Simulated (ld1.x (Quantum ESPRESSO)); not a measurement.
**Pseudopotential generation for silver: ultrasoft, PBE, scalar-relativistic.**

- Element: silver
- Generator: ld1.x (Quantum ESPRESSO) 7.5
- Type: ultrasoft
- Functional: PBE
- Relativity: scalar-relativistic
- Frozen core: [Ar] 3d10 4s2
- Valence charge: 17
- Reference configuration: 4p6 4d10 5s0 5p0 (charge +1)
- Partial waves: 5s (bound, empty): rcut 2.40, rcutus 2.55 bohr; 5s channel at -0.5 Ry: rcut 2.40, rcutus 2.55 bohr; 4p (bound): rcut 1.35, rcutus 1.80 bohr; 5p (bound, empty): rcut 1.35, rcutus 1.80 bohr; 4d (bound): rcut 1.60, rcutus 2.10 bohr; 4d channel at -0.85 Ry: rcut 1.60, rcutus 2.10 bohr
- Local potential: all-electron potential smoothed inside 1.60 bohr (lloc = -1)
- Core correction: none
- Augmentation charge: built from norm-conserving waves at rcut, not smoothed further

All-electron outer shells of the reference configuration (PBE, scalar-relativistic, ld1.x):

```tsv
shell	level (eV)	outermost node (bohr)	outermost maximum (bohr)
4s	-103.28	0.44	0.82
4p	-66.82	0.44	0.88
4d	-15.64	0.43	1.04
5s	-11.29	1.11	2.37
5p	-6.30	1.24	3.08
```

Calculated quality:

| Item | Value |
| --- | --- |
| Ghost test | ghost state, extra bound levels that the all-electron valence spectrum of the same l lacks: s at -77.5 eV (p not tested); a true bound ghost makes a file unfit for plane-wave use (spherical-Bessel basis up to 400 Ry, 20 bohr box) |
| Configuration tests | test run stopped at test 3 of 7 (negative rho) |
| Lowest eigenvalue of the overlap operator | -22.37 (p channel); it is negative, so in a basis up to 400 Ry S is not positive definite and the file is unfit for use |

Note: ghost state, extra bound levels that the all-electron valence spectrum of the same l lacks: s at -77.5 eV (p not tested). A true bound ghost makes a file unfit for plane-wave use. Its overlap operator is not positive definite in a basis up to 400 Ry (lowest eigenvalue p -22.37), so the file is unfit for use: the generalised eigenproblem breaks down once the basis is large enough, and its test numbers describe a broken file.

Generation and tests took about 1.4 s on one core of a shared server CPU.
